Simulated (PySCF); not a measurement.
Polarisability and C₆ of Db⁶²⁺ (dubnium, charge +62)

[Kr] 4d7, high-spin 4F determinant. Computed with PySCF 2.14 in an uncontracted even-tempered set (18 s from 9.8 bohr⁻², ratio 2.5; 14 p from 13 bohr⁻², ratio 2.5; 8 d from 13 bohr⁻², ratio 2.5; 4 f from 58 bohr⁻², ratio 2.7; 3 g from 87 bohr⁻², ratio 2.7), with scalar relativity by spin-free X2C-1e. Coupled (time-dependent) response in atomic units; α is the mean over directions.

| method | mean α (bohr³) | C₆ (like pair) | S(−4) |
| --- | --- | --- | --- |
| UHF | 0.004873 | 0.0006583 | 6.781e-06 |

S(−4) is the Cauchy moment in α(ω) = α(0) + S(−4) ω² + …

Spin-orbit coupling is absent.

α(iu) at UHF:

```
u (hartree)  α(iu) (bohr³)
          0       0.004873
       4.00       0.004768
       8.00       0.004490
       16.0       0.003726
       24.0       0.003025
       32.0       0.002492
       40.0       0.002098
       60.0       0.001481
       80.0       0.001135
        120      0.0007635
        200      0.0004414
```

For an ion, C₆ is the dispersion term alone; charge-induced terms of lower order in 1/R come first.

Spin-orbit coupling is strong in this species (close to jj coupling), so the high-spin LS determinant is a model state, not a physical level.
